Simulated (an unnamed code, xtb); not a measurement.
# CNNaSe: which of two structures lies lower

We compare X, `[Na][N]=C=[Se]`, a singlet, with Y, a singlet given by its coordinates. Both are isolated molecules in the gas phase, relaxed with BLYP-D3(BJ)/def2-SVP.

X (Å):

| atom | x (Å) | y (Å) | z (Å) |
| --- | --- | --- | --- |
| C | 0.0000 | 0.0000 | -0.6841 |
| N | 0.0000 | 0.0000 | 0.5191 |
| Na | 0.0000 | 0.0000 | 2.6247 |
| Se | 0.0000 | 0.0000 | -2.4597 |

Y (Å):

```xyz
4

C    -1.5959   -0.3113    0.2693
N    -0.5657   -0.5584    0.8254
Na    0.7973    1.0773   -0.3280
Se    1.1308   -0.8203    1.6016
```

Close contacts (Å): C1–N2 1.20, C1–Na3 2.83, N2–Na3 2.42, N2–Se4 1.88, Na3–Se4 2.73.

Task: Estimate which is lower in electronic energy at CCSD(T)/def2-TZVPP, and by roughly how much.

Result: The CCSD(T)/def2-TZVPP calculation puts structure X lower, by 26.3 kcal/mol.

The same difference at several levels:

```
               level              geometry  E(Y) − E(X) (kcal/mol)  departure from the last row (kcal/mol)  job, with rough time for the two
BLYP-D3(BJ)/def2-SVP  BLYP-D3(BJ)/def2-SVP                     +27.5                                    +1.3                optimisation, 60 s
       HF/def2-TZVPP  BLYP-D3(BJ)/def2-SVP                     +22.4                                    −3.8           part of the CCSD(T) run
      MP2/def2-TZVPP  BLYP-D3(BJ)/def2-SVP                     +31.2                                    +4.9           part of the CCSD(T) run
  CCSD(T)/def2-TZVPP  BLYP-D3(BJ)/def2-SVP                     +26.3                                                     single point, 1.7 min
```

The levels shown agree on the order. The largest departure from CCSD(T)/def2-TZVPP is that of MP2/def2-TZVPP, 4.9 kcal/mol. Levels run at GFN2-xTB geometries aren't shown.

With harmonic frequencies from BLYP-D3(BJ)/def2-SVP (ideal gas, rigid rotor, one conformer each, 298.15 K, 1 atm): on the last row, ΔE + ΔZPE = +25.5 kcal/mol. A mode under 50 cm⁻¹ makes harmonic enthalpies and free energies unreliable, so none is given.

The correlated steps freeze 12 core orbitals; the filled d shell of Se is correlated; the last core shell of Na is correlated, in a basis made for valence electrons. Programs: unnamed code; the last row on 1 thread of AMD EPYC (Zen 3) on a shared host.
